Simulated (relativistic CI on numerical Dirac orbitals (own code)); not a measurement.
Ra LXXVIII: sensitivity of the levels to the model

Base calculation: Dirac-Coulomb-Breit CI, KLI orbitals optimised for each configuration, model QED (radiative potential, 1s self-energy scaled to tabulated hydrogen-like ionisation energies), unscaled Slater integrals.

CI space (outside the closed core [Ne]): 3s, 3p, 3d, 4s, 4p, 4d, 4f, 5s, 5p, 5d, 5f, 5g, 6s, 6p, 6d. Levels of other configurations are missing.

The lowest level and the first level of each name with at least 55 % of one term (blank where a level has no safe partner in the second run):

```
     Level  Base (eV)  Shift (eV)
 3s 2S_1/2       0.00        0.00
3p 2P°_1/2     212.21       +0.24
3p 2P°_3/2    1075.60       +0.23
 3d 2D_3/2    1306.89       -0.02
 3d 2D_5/2    1494.77       -0.03
 4s 2S_1/2    4994.06       -0.46
4p 2P°_1/2    5081.08       -0.34
4p 2P°_3/2    5434.74       -0.35
 4d 2D_3/2    5522.36       -0.47
 4d 2D_5/2    5603.50       -0.47
4f 2F°_5/2    5647.70       -0.70
4f 2F°_7/2    5683.60       -0.69
 5s 2S_1/2    7206.02       -0.56
5p 2P°_1/2    7249.45       -0.48
```

At this charge energies of transitions that change n are usually good to better than 1 %, and those within a shell (Δn = 0) to a few per cent.

Task: One thing was changed in a second run, which moved the levels as shown. Which?
A. QED terms removed
B. Breit term removed
C. configuration mixing switched off
D. one mean potential for all configurations

Result: D. One mean potential for all configurations. One potential for all configurations removes the relaxation of the orbitals, which moves whole configurations and changes the integrals a little.

Of two timed runs behind this, the shorter took 0.65 s of wall time and the longer 0.93 s, on one thread (processor not recorded).
